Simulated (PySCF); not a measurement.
Geometry:
| atom | x (Å) | y (Å) | z (Å) |
| --- | --- | --- | --- |
| Nb1 | 0.418 | -0.013 | -2.072 |
| N2 | 0.587 | -0.010 | -0.364 |
| C3 | 0.552 | -0.005 | 1.056 |
| C4 | -0.880 | -0.003 | 1.567 |
| H5 | 1.102 | -0.890 | 1.421 |
| H6 | 1.102 | 0.883 | 1.414 |
| H7 | -0.896 | 0.003 | 2.667 |
| H8 | -1.417 | 0.886 | 1.204 |
| H9 | -1.417 | -0.895 | 1.213 |
| Br10 | 2.684 | -0.011 | -2.985 |
| Br11 | -0.862 | 2.011 | -2.537 |
| Br12 | -0.859 | -2.040 | -2.534 |

Geometry: PBE0-D3(BJ)/def2-SVP; GIAO shifts from PySCF, gas phase, scalar relativity only through the core potential, averaged over equivalent atoms.

At KT2/pcSseg-1 (def2-TZVP on Nb) (239 basis functions, 2.4 min wall time on 1 thread of an Arm Neoverse V1, shared host):
```tsv
atoms	δ (ppm)
N2	453.1
C3	68.0
C4	19.3
H5/H6	4.27
H7/H8/H9	1.64
Br10/Br11/Br12	996.6
```

Referencing at the same level of theory: ¹⁵N (264.30 ppm) against NH3; ¹³C (183.22 ppm) and ¹H (31.18 ppm) against TMS; ⁷⁹Br (2576.58 ppm) vs HBr.

Estimate the result of repeating the calculation with PBE0/pcSseg-1 (def2-TZVP on Nb).

Answers


| atoms | δ at PBE0/pcSseg-1 (def2-TZVP on Nb) | change |
| --- | --- | --- |
| N2 | 491.7 | +38.6 |
| C3 | 67.4 | -0.6 |
| C4 | 18.8 | -0.5 |
| H5/H6 | 4.01 | -0.26 |
| H7/H8/H9 | 1.65 | +0.01 |
| Br10/Br11/Br12 | 940.1 | -56.5 |

References, each an isolated molecule treated in the same way: NH3 for ¹⁵N (σref 265.67); ¹³C (σref 184.41), ¹H (σref 31.27) vs TMS; ⁷⁹Br (σref 2584.45) vs HBr.

The largest change is at Br10/Br11/Br12 (bromine bonded to Nb). Cost: 239 basis functions, 87 s wall time on 1 thread of an Arm Neoverse V1, shared host.

Nb is described by an effective core potential, so it has no shielding of its own here; spin–orbit effects on the atoms bonded to it, which can be large, are absent, and the values of these neighbours are rough. Relativistic effects, spin–orbit coupling among them, are left out; they matter for Br and for the light atoms bonded to it. The averaged Br atoms aren't alike in the static structure (σ from 1562 to 1589 ppm); the average presumes fast exchange among these sites. Experimental scales use liquid or dissolved standards, which lie at an offset from isolated NH3 (liquid NH3: subtract about 20 ppm). Unscaled 15N shifts of sp2 nitrogen come out 20 to 40 ppm too high even then.
